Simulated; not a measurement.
Species: Zn IV. Configuration: [Ne] 3s2 3p5 3d9 4p1 (not the ground configuration). Calculated with a radial shooting solver on a logarithmic mesh with Libxc functionals: scalar-relativistic Kohn-Sham, PBE, spin-polarised, spherical densities, finite nucleus; open shells are filled with parallel spins first; Fermi nuclear charge, rms radius 3.9283 fm.

Normalised radial functions P(r) = r R(r), r in bohr:

| r | 3p down | 3d up | 4p up |
|---|---|---|---|
| 0.007211 | 0.0155 | 0.0001 | 0.0050 |
| 0.008196 | 0.0196 | 0.0002 | 0.0063 |
| 0.00939 | 0.0251 | 0.0003 | 0.0081 |
| 0.01067 | 0.0316 | 0.0004 | 0.0102 |
| 0.01223 | 0.0402 | 0.0006 | 0.0130 |
| 0.01401 | 0.0511 | 0.0008 | 0.0165 |
| 0.01592 | 0.0638 | 0.0012 | 0.0206 |
| 0.01824 | 0.0805 | 0.0018 | 0.0260 |
| 0.02073 | 0.0998 | 0.0025 | 0.0322 |
| 0.02375 | 0.1246 | 0.0037 | 0.0403 |
| 0.02721 | 0.1546 | 0.0053 | 0.0500 |
| 0.03093 | 0.1882 | 0.0075 | 0.0608 |
| 0.03543 | 0.2301 | 0.0108 | 0.0743 |
| 0.04027 | 0.2755 | 0.0151 | 0.0889 |
| 0.04614 | 0.3300 | 0.0214 | 0.1065 |
| 0.05286 | 0.3901 | 0.0303 | 0.1258 |
| 0.06008 | 0.4505 | 0.0416 | 0.1451 |
| 0.06883 | 0.5159 | 0.0577 | 0.1660 |
| 0.07823 | 0.5751 | 0.0780 | 0.1847 |
| 0.08962 | 0.6302 | 0.1062 | 0.2019 |
| 0.1027 | 0.6702 | 0.1428 | 0.2139 |
| 0.1167 | 0.6864 | 0.1866 | 0.2180 |
| 0.1337 | 0.6718 | 0.2443 | 0.2116 |
| 0.1532 | 0.6155 | 0.3146 | 0.1912 |
| 0.1741 | 0.5176 | 0.3928 | 0.1571 |
| 0.1995 | 0.3621 | 0.4879 | 0.1039 |
| 0.2267 | 0.1683 | 0.5870 | 0.0385 |
| 0.2597 | -0.0802 | 0.6988 | -0.0441 |
| 0.2976 | -0.3572 | 0.8117 | -0.1341 |
| 0.3382 | -0.6236 | 0.9126 | -0.2173 |
| 0.3875 | -0.8864 | 1.0062 | -0.2935 |
| 0.4404 | -1.0898 | 1.0735 | -0.3429 |
| 0.5045 | -1.2355 | 1.1148 | -0.3609 |
| 0.578 | -1.2934 | 1.1198 | -0.3353 |
| 0.657 | -1.2652 | 1.0896 | -0.2684 |
| 0.7527 | -1.1578 | 1.0227 | -0.1545 |
| 0.8554 | -1.0025 | 0.9322 | -0.0144 |
| 0.9801 | -0.8060 | 0.8146 | 0.1569 |
| 1.123 | -0.6041 | 0.6842 | 0.3349 |
| 1.276 | -0.4300 | 0.5584 | 0.4919 |
| 1.462 | -0.2769 | 0.4299 | 0.6299 |
| 1.662 | -0.1686 | 0.3204 | 0.7185 |
| 1.904 | -0.0904 | 0.2212 | 0.7579 |
| 2.181 | -0.0433 | 0.1425 | 0.7363 |
| 2.479 | -0.0192 | 0.0874 | 0.6640 |
| 2.84 | -0.0070 | 0.0474 | 0.5471 |
| 3.228 | -0.0023 | 0.0241 | 0.4198 |
| 3.698 | -0.0006 | 0.0104 | 0.2882 |
| 4.237 | -0.0001 | 0.0039 | 0.1770 |
| 4.816 | 0.0000 | 0.0013 | 0.0995 |
| 5.517 | 0.0000 | 0.0004 | 0.0468 |
| 6.27 | 0.0000 | 0.0001 | 0.0198 |
| 7.184 | 0.0000 | 0.0000 | 0.0067 |

3p down: eigenvalue -134.75 eV, 1 radial node at r = 0.249 bohr, <r> = 0.698 bohr, 90 % of the charge inside 1.07 bohr. 3d up: eigenvalue -62.479 eV, 0 radial nodes, <r> = 0.775 bohr, 90 % of the charge inside 1.30 bohr. 4p up: eigenvalue -30.523 eV, 2 radial nodes at r = 0.242, 0.866 bohr, <r> = 2.21 bohr, 90 % of the charge inside 3.25 bohr.

The calculation behind this took 0.2 s of wall time on one thread (processor not recorded).
